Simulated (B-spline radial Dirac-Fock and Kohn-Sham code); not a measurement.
# Form factor and incoherent scattering function of Np⁷⁷⁺

System: the Np⁷⁷⁺ ion in the configuration [Ne] 3s2 3p4.

Method: configuration-average Dirac-Fock orbitals. Computed with a radial atomic solver. f₀ is the Fourier transform of the spherical electron density, S the Waller-Hartree incoherent function, and s = sin θ/λ.

```tsv
s (Å⁻¹)	f₀	S
0	16.000	0.000
0.07	15.994	0.007
0.08	15.993	0.009
0.1	15.988	0.014
0.12	15.983	0.020
0.15	15.974	0.031
0.19	15.958	0.050
0.23	15.939	0.073
0.29	15.903	0.116
0.35	15.859	0.169
0.43	15.788	0.253
0.54	15.668	0.395
0.66	15.509	0.582
0.82	15.253	0.878
1.01	14.890	1.288
1.25	14.355	1.875
1.54	13.621	2.648
1.91	12.599	3.663
2.35	11.354	4.819
2.91	9.868	6.112
3.59	8.366	7.383
4.43	7.020	8.597
5.48	5.908	9.773
```

f₀ starts at the number of electrons, 16, and has fallen to half at s ≈ 3.82 Å⁻¹. The sum of ⟨r²⟩ over the electrons is 0.1572 bohr².
